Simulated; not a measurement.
Reactions of CH₆BFO₂Si (`COB(F)O[SiH3]`).

Gas-phase electronic energies from the program, PBE0-D4/def2-TZVP geometries. CBS: MP2 limit from def2 TZ/QZ plus the TZ coupled-cluster correction, frozen cores. This one scheme is used for every species. Functionals use def2-TZVPP. B3LYP here is the variant with VWN-RPA as its local correlation; programs differ in this. def2 core potentials past Kr. For Ga, Ge, Sn outer-core shells are correlated without core-valence functions, which leaves a few kJ/mol of doubt a bond. Scalar relativity is left out up to krypton. Each species was taken in one conformer, which may not be the lowest.

```tsv
reaction	B3LYP-D4 (kcal/mol)	ωB97X-V (kcal/mol)	CCSD(T)/CBS(def2) (kcal/mol)
`COB(F)O[SiH3]` + CH₃OH → `COB(F)OC` + `O[SiH3]`	0.6	0.3	0.5
`COB(F)O[SiH3]` + `[OH][GeH]` → `[SiH3][O][GeH]` + `COB(O)F`	-0.8	-0.5	-0.6
`COB(F)O[SiH3]` + `N[SiH](O)F` → `O[SiH](F)N[SiH3]` + `COB(O)F`	9.1	8.8	8.8
`COB(F)O[SiH3]` + `[NH2][Al]([NH2])[OH]` → `C[NH][Al]([NH2])[OH]` + `OB(F)O[SiH3]`	-1.5	-1.5	-1.9
`COB(F)O[SiH3]` + `[OH][Sn][Cl]` → `C[O][Sn][Cl]` + `OB(F)O[SiH3]`	-2.7	-2.0	-2.1
`COB(F)O[SiH3]` + `[SiH3][NH][AlH][Cl]` → `[SiH3][N]([SiH3])[AlH][Cl]` + `COB(O)F`	8.7	8.4	7.9
`COB(F)O[SiH3]` + `[NH2][GaH][SiH3]` → `[SiH3][NH][GaH][SiH3]` + `COB(O)F`	8.6	8.6	8.3
`COB(F)O[SiH3]` + H₂ → `COBF` + `O[SiH3]`	26.1	25.3	25.6
`COB(F)O[SiH3]` + `BS` → `BS[SiH3]` + `COB(O)F`	10.6	10.0	9.7
`COB(F)O[SiH3]` + `OB(Cl)Cl` → `[SiH3]OB(Cl)Cl` + `COB(O)F`	0.2	0.5	0.2
```

Largest T1 diagnostic: 0.017, for `C[O][Sn][Cl]`.

Wall times of runs on species here (2 to 12 atoms): PBE0-D4/def2-TZVPP single point (24 runs), 0.05 to 9.5 s each on 2 to 4 threads, plus one NVIDIA H100 GPU for one of the runs; PBE0-D4/def2-TZVP vibrational analysis (21 runs), 0.15 s to 4.2 min each on 2 to 4 threads, plus one NVIDIA H100 GPU for one of the runs. They ran on various AMD EPYC, Arm Neoverse and Intel Xeon processors (where recorded). Some hosts and some GPUs were shared, so the times are rough. The program was a development build.
